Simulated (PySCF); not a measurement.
## Spinor energies of Hs⁶³⁺ (hassium, charge +63)

Start: [Kr] 4d9; 4d3/2 filled at m_j = -1/2, +1/2, +3/2; 4d5/2 filled at m_j = -5/2, -3/2, -1/2, +1/2, +3/2, +5/2. Calculated with PySCF 2.14 in an uncontracted even-tempered set (15 s from 12 bohr⁻², ratio 2.8; 14 p from 15 bohr⁻², ratio 2.8; 9 d from 15 bohr⁻², ratio 2.8; 3 f from 63 bohr⁻², ratio 3): generalised Hartree-Fock with the X2C-1e Hamiltonian and a Gaussian nucleus; one run each with spin-orbit coupling (SO) screened by Boettger's factors, then bare. This is a chosen level, not necessarily the ground level.

```csv
spinor shell,electrons,"ε, screened SO (eV)","ε, bare SO (eV)",weight of nominal j (bare SO),"rms radius, bare SO (bohr)"
1s1/2,2,-177724.2,-177712.5,1.000,0.0116
2s1/2,2,-38587.6,-38583.9,1.000,0.0476
2p1/2,2,-37539.8,-37737.9,1.000,0.0388
2p3/2,4,-28738.7,-28703.0,1.000,0.0510
3s1/2,2,-12909.3,-12908.2,1.000,0.122
3p1/2,2,-12429.6,-12476.3,1.000,0.114
3p3/2,4,-10253.6,-10244.5,1.000,0.137
3d3/2,4,-9551.9,-9577.8,1.000,0.117
3d5/2,6,-9161.3,-9146.0,1.000,0.123
4s1/2,2,-5814.4,-5814.1,1.000,0.253
4p1/2,2,-5596.3,-5611.6,1.000,0.247
4p3/2,4,-4875.9,-4872.8,1.000,0.288
4d3/2,3,-4562.1,-4570.8,1.000,0.269
4d5/2,6,-4430.5,-4425.4,1.000,0.280
```

```csv
quantity,screened SO,bare SO
E (hartree),-39608.39937,-39621.90260
M_J,3/2,3/2
⟨J²⟩,3.750,3.750
⟨L²⟩,6.522,6.549
⟨S²⟩,1.271,1.298
```

Each row is a mean over spinors that exchange with the open shell spreads, by up to 21.302 eV (4p1/2).

Breit and QED terms are absent; they matter most for the inner s and p1/2 levels.

Densities and radii are taken from the X2C orbitals without a picture-change correction, which distorts them close to the nucleus.
